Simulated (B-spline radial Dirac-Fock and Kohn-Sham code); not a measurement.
# Two-hole binding energies of Bk⁷⁷⁺

System: Bk⁷⁷⁺, [Ar] 3d2.

Model: relaxed Dirac-Fock hole states (ΔSCF) with Breit and QED corrections and a finite nucleus. Program: a radial finite-basis atomic code. U is the two-hole binding energy less the two single-hole energies, the effective repulsion of the holes after relaxation. Each two-hole energy is an average over J within one jj subconfiguration.

| holes | E(a) (eV) | E(b) (eV) | E(ab) (eV) | U (eV) |
| --- | --- | --- | --- | --- |
| 1s⁻¹ 2p1/2⁻¹ | 138290.1 | 30960.1 | ? | ? |
| 1s⁻¹ 2p3/2⁻¹ | 138290.1 | 25952.5 | 164843.9 | 601.2 |
| 1s⁻¹ 3p1/2⁻¹ | 138290.1 | 11985.6 | 150599.0 | 323.2 |
| 1s⁻¹ 3p3/2⁻¹ | 138290.1 | 10667.5 | 149221.4 | 263.9 |
| 2s⁻¹ 2p1/2⁻¹ | 31796.3 | 30960.1 | 63214.3 | 457.8 |
| 2p1/2⁻² | 30960.1 | 30960.1 | 62513.2 | 592.9 |
| 2p3/2⁻² | 25952.5 | 25952.5 | 52350.7 | 445.7 |
| 2s⁻¹ 3p1/2⁻¹ | 31796.3 | 11985.6 | 44035.1 | 253.2 |
| 2p1/2⁻¹ 3s⁻¹ | 30960.1 | 12330.8 | 43534.8 | 243.8 |
| 2s⁻¹ 3p3/2⁻¹ | 31796.3 | 10667.5 | 42690.5 | 226.7 |
| 2p3/2⁻¹ 3s⁻¹ | 25952.5 | 12330.8 | 38517.4 | 234.1 |
| 2p3/2⁻¹ 3p1/2⁻¹ | 25952.5 | 11985.6 | 38190.4 | 252.2 |
| 3p1/2⁻¹ 3p3/2⁻¹ | 11985.6 | 10667.5 | 22830.8 | 177.7 |
| 3p3/2⁻² | 10667.5 | 10667.5 | 21505.6 | 170.7 |

Task: Give the missing two-hole energy and U.

Result: E(ab) = 170075.2 eV and U = 825.0 eV.

Values without a named source are computed, but for edge energies of neutral atoms, which are taken from tables.
